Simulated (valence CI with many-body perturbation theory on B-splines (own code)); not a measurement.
The numbers below are computed, except where a source is named.
Energy levels of Fm⁴⁹⁺

Level of theory: valence CI with perturbative core correlation (CI+MBPT): five valence electrons over a frozen Dirac-Fock core [Kr] 4d10, radial functions for each j: 7 s, 7 p, 7 d, 7 f, 4 g, 2 h, with the one-electron correlation potential Σ1, the two-electron term Σ2, the three-electron term Σ3, Breit, model QED; selected CI, second order for the rest, scaled by the run's own slope (own B-spline code, finite nucleus).

No measured spectrum was set against this ion. As an estimate, large intervals hold to a few tenths of a per cent, small ones and those within an open d or f shell to about a per cent. Among the levels kept, up to 920 cm⁻¹ of a level comes from second order outside the variational space, and about a tenth of that is noise between levels of different J, which matters for small intervals. Only levels of the ground parity were solved; by the run's estimate the other parity begins above the list, which can be wrong where configurations are misplaced.

Levels 136 to 180 of 194, with energies above the lowest level, (4f5/2^5) J=5/2. "Leading %" is the weight of the configuration and term that name the level; weights of strongly mixed levels are sums over their largest components and can fall short. In the jj column 3d3/2^4 stands for four electrons in 3d with j = 3/2.

| No. | Configuration | Term | J | E (eV) | Leading % | g | Leading jj |
| --- | --- | --- | --- | --- | --- | --- | --- |
| 136 | 4f5 | 2G° | 7/2 | 91.43 | 45 | 0.983 | 4f5/2^2 4f7/2^3 (93 %) |
| 137 | 4f5 | 4K° | 17/2 | 91.50 | 47 | 1.101 | 4f5/2 4f7/2^4 (98 %) |
| 138 | 4f5 | 4F° | 3/2 | 91.58 | 44 | 0.974 | 4f5/2^2 4f7/2^3 (92 %) |
| 139 | 4f5 | 2H° | 9/2 | 91.82 | 45 | 1.041 | 4f5/2^2 4f7/2^3 (83 %) |
| 140 | 4f5 | 4D° | 1/2 | 92.04 | 41 | 0.556 | 4f5/2 4f7/2^4 (58 %) |
| 141 | 4f5 | 2G° | 7/2 | 92.33 | 27 | 1.001 | 4f5/2 4f7/2^4 (83 %) |
| 142 | 4f5 | 2M° | 19/2 | 92.80 | 46 | 1.071 | 4f5/2 4f7/2^4 (98 %) |
| 143 | 4f5 | 2I° | 11/2 | 92.86 | 48 | 1.056 | 4f5/2^2 4f7/2^3 (88 %) |
| 144 | 4f5 | 2N° | 21/2 | 93.02 | 52 | 1.048 | 4f5/2 4f7/2^4 (98 %) |
| 145 | 4f5 | 2H° | 9/2 | 93.41 | 25 | 1.077 | 4f5/2 4f7/2^4 (78 %) |
| 146 | 4f5 | 4G° | 5/2 | 93.46 | 29 | 1.022 | 4f5/2^2 4f7/2^3 (83 %) |
| 147 | 4f5 | 4G° | 11/2 | 93.55 | 34 | 1.149 | 4f5/2 4f7/2^4 (78 %) |
| 148 | 4f5 | 2I° | 13/2 | 93.56 | 44 | 1.025 | 4f5/2^2 4f7/2^3 (72 %) |
| 149 | 4f5 | 2G° | 7/2 | 94.00 | 36 | 1.067 | 4f5/2^2 4f7/2^3 (54 %) |
| 150 | 4f5 | 2K° | 15/2 | 95.77 | 58 | 1.058 | 4f5/2 4f7/2^4 (51 %) |
| 151 | 4f5 | 2H° | 9/2 | 96.37 | 42 | 1.025 | 4f5/2^2 4f7/2^3 (56 %) |
| 152 | 4f5 | 4F° | 5/2 | 96.94 | 35 | 1.168 | 4f5/2 4f7/2^4 (74 %) |
| 153 | 4f5 | 2I° | 13/2 | 97.09 | 46 | 1.072 | 4f5/2 4f7/2^4 (85 %) |
| 154 | 4f5 | 2D° | 3/2 | 97.49 | 32 | 1.054 | 4f5/2 4f7/2^4 (78 %) |
| 155 | 4f5 | 4G° | 11/2 | 97.60 | 35 | 1.082 | 4f5/2 4f7/2^4 (78 %) |
| 156 | 4f5 | 4G° | 7/2 | 98.32 | 34 | 1.008 | 4f5/2^2 4f7/2^3 (82 %) |
| 157 | 4f5 | 2H° | 9/2 | 98.55 | 36 | 1.015 | 4f5/2 4f7/2^4 (87 %) |
| 158 | 4f5 | 2F° | 5/2 | 99.14 | 61 | 0.952 | 4f5/2 4f7/2^4 (45 %) |
| 159 | 4f5 | 2F° | 7/2 | 100.05 | 44 | 1.079 | 4f5/2 4f7/2^4 (69 %) |
| 160 | 4f5 | 2P° | 1/2 | 100.09 | 52 | 0.486 | 4f5/2^2 4f7/2^3 (55 %) |
| 161 | 4f5 | 2F° | 5/2 | 100.32 | 54 | 0.963 | 4f5/2 4f7/2^4 (70 %) |
| 162 | 4f5 | 2D° | 3/2 | 100.49 | 26 | 1.332 | 4f5/2 4f7/2^4 (86 %) |
| 163 | 4f5 | 2K° | 15/2 | 101.22 | 64 | 1.035 | 4f5/2^2 4f7/2^3 (52 %) |
| 164 | 4f5 | 2P° | 3/2 | 101.85 | 35 | 1.146 | 4f5/2^2 4f7/2^3 (49 %) |
| 165 | 4f5 | 2F° | 5/2 | 102.86 | 27 | 1.096 | 4f5/2 4f7/2^4 (81 %) |
| 166 | 4f5 | 2G° | 9/2 | 102.88 | 35 | 1.003 | 4f5/2 4f7/2^4 (53 %) |
| 167 | 4f5 | 2H° | 11/2 | 103.08 | 50 | 1.057 | 4f5/2 4f7/2^4 (90 %) |
| 168 | 4f5 | 4I° | 13/2 | 104.27 | 31 | 1.061 | 4f5/2 4f7/2^4 (88 %) |
| 169 | 4f5 | 2G° | 9/2 | 104.74 | 46 | 1.047 | 4f5/2^2 4f7/2^3 (80 %) |
| 170 | 4f5 | 2H° | 11/2 | 105.01 | 57 | 1.074 | 4f5/2^2 4f7/2^3 (63 %) |
| 171 | 4f5 | 2G° | 7/2 | 105.59 | 24 | 1.127 | 4f5/2 4f7/2^4 (85 %) |
| 172 | 4f5 | 2H° | 11/2 | 108.37 | 54 | 1.053 | 4f5/2 4f7/2^4 (75 %) |
| 173 | 4f5 | 2P° | 3/2 | 108.49 | 57 | 1.086 | 4f5/2^2 4f7/2^3 (80 %) |
| 174 | 4f5 | 4D° | 7/2 | 108.77 | 26 | 1.121 | 4f5/2 4f7/2^4 (80 %) |
| 175 | 4f5 | 2L° | 17/2 | 109.11 | 58 | 1.043 | 4f5/2 4f7/2^4 (94 %) |
| 176 | 4f5 | 2I° | 13/2 | 110.01 | 51 | 1.052 | 4f5/2 4f7/2^4 (94 %) |
| 177 | 4f5 | 2G° | 9/2 | 110.41 | 28 | 1.144 | 4f5/2 4f7/2^4 (91 %) |
| 178 | 4f5 | 2K° | 15/2 | 110.92 | 56 | 1.054 | 4f5/2 4f7/2^4 (79 %) |
| 179 | 4f5 | 2F° | 5/2 | 112.57 | 50 | 1.020 | 4f5/2 4f7/2^4 (54 %) |
| 180 | 4f5 | 4F° | 3/2 | 112.83 | 29 | 0.988 | 4f5/2 4f7/2^4 (90 %) |

Where two levels of one J and parity lie close, their mixing, g and order are uncertain.

Timing: the run behind this needed 4.7 min of wall time on one thread of Intel Xeon at 2.3 GHz. The host was shared with other jobs, which can slow a run.
